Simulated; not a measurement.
Reactions of AsH5OSi, SMILES `[SiH3]O[AsH2]`.

Isolated molecules relaxed with PBE0-D4/def2-TZVP; ΔE leaves out vibrations. CCSD(T)/CBS adds triple-zeta CCSD(T) − MP2 to the extrapolated MP2 energy (def2 sets, frozen cores). This one scheme is used for every species. Functionals use def2-TZVPP. Elements past krypton have def2 core potentials. For As, Ge, Sb, Te outer-core shells are correlated without core-valence functions, which leaves a few kJ/mol of doubt a bond. Scalar relativity is left out up to krypton. One conformer a species, not always the lowest.

```
                                                                         reaction  CCSD/CBS(def2) (kcal/mol)  ωB97X-V (kcal/mol)
                  `[SiH3]O[AsH2]` + `[SiH3]CC=S` → `[SiH3][SiH2]CC=S` + `O[AsH2]`                       22.0                20.6
                                 `[SiH3]O[AsH2]` + CH₃OH → `CO[AsH2]` + `O[SiH3]`                       -0.8                -1.2
                `[SiH3]O[AsH2]` + `NB1C[SiH2]1` → `NB1[SiH2]C1[AsH2]` + `O[SiH3]`                       -4.5                -2.4
                                    `[SiH3]O[AsH2]` + NH₃ → `N[AsH2]` + `O[SiH3]`                        3.7                 3.8
            `[SiH3]O[AsH2]` + `F[SiH2][GeH3]` → `F[SiH2][GeH2][SiH3]` + `O[AsH2]`                       17.0                16.6
                       `[SiH3]O[AsH2]` + `ClC[TeH]` → `[SiH3][Te]CCl` + `O[AsH2]`                        8.5                 8.6
                 `[SiH3]O[AsH2]` + `[NH2][SbH2]` → `[SiH3][NH][SbH2]` + `O[AsH2]`                        8.5                 8.5
                        `[SiH3]O[AsH2]` + `O=C(O)O` → `O=C(O)O[SiH3]` + `O[AsH2]`                        2.7                 2.6
`[SiH3]O[AsH2]` + `C[SiH]1[AlH][SiH2]1` → `[SiH3]C[SiH]1[AlH][SiH2]1` + `O[AsH2]`                       21.3                20.8
```

Give the CCSD(T)/CBS values in the same order. (An estimate is asked.)

The calculation gave: 21.0, -1.1, -5.4, 3.8, 16.3, 7.7, 8.2, 2.5, 20.5 kcal/mol.

Largest T1 diagnostic: 0.016, for `[SiH3][SiH2]CC=S`.

Wall times of runs on species here (4 to 14 atoms): PBE0-D4/def2-TZVPP single point (21 runs), 0.46 to 6.5 s each; wB97X-V/def2-TZVPP single point (21 runs), 1.9 to 15 s each; PBE0-D4/def2-TZVP relaxation (21 runs), 2.4 s to 1.7 min each; PBE0-D4/def2-TZVP vibrational analysis (17 runs), 7.5 s to 3.9 min each; CCSD(T)/def2-TZVPP single point (21 runs), 1.6 s to 9.8 min each. They ran on 2 to 4 threads of various AMD EPYC, Arm Neoverse and Intel Xeon processors (where recorded). Some hosts were shared, so the times are rough. The program was a development build.
